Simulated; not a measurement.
Results of a calculation; reference values are marked as such.
Species: the radon ion Rn43+. Configuration: [Kr] 4d6 6p1 (not the ground configuration). Level of theory: scalar-relativistic Kohn-Sham, BLYP, spin-polarised, spherical densities, finite nucleus; open shells are filled with parallel spins first (spin-orbit coupling, left out, can overturn this in heavy ions); Fermi nuclear charge, rms radius 5.6915 fm (a radial shooting solver on a logarithmic mesh with Libxc functionals).

Unscreened Slater integrals over Kohn-Sham orbitals (cm^-1). They are taken over the spin-up orbitals.

\begin{tabular}{lr}
integral & value \\ \hline
F0(6p,6p) & 210440 \\
F2(6p,6p) & 111630 \\
F0(6p,4d) & 273300 \\
F2(6p,4d) & 69622 \\
G1(6p,4d) & 14344 \\
G3(6p,4d) & 16086 \\
F0(6p,4p) & 273190 \\
F2(6p,4p) & 69788 \\
G0(6p,4p) & 11026 \\
G2(6p,4p) & 15730 \\
F0(6p,4s) & 274810 \\
G1(6p,4s) & 15028 \\
F0(4d,4d) & 572480 \\
F2(4d,4d) & 291600 \\
F4(4d,4d) & 198810 \\
F0(4d,4p) & 570760 \\
F2(4d,4p) & 292080 \\
G1(4d,4p) & 362490 \\
G3(4d,4p) & 232610 \\
F0(4d,4s) & 582610 \\
G2(4d,4s) & 290490 \\
F0(4p,4p) & 570730 \\
F2(4p,4p) & 296900 \\
F0(4p,4s) & 582210 \\
G1(4p,4s) & 391640 \\
F0(4s,4s) & 594960 \\
\end{tabular}

Derived for the open shells (J is the average intra-shell exchange parameter used in DFT+U). 4d: Racah B = F2/49 - 5 F4/441 = 3697 cm^-1, C = 35 F4/441 = 15780 cm^-1, C/B = 4.27, F4/F2 = 0.682, J = (F2 + F4)/14 = 35030 cm^-1. 6p: J = F2/5 = 22330 cm^-1.

Cost: the calculation behind this needed 0.27 s on one thread (processor not recorded).
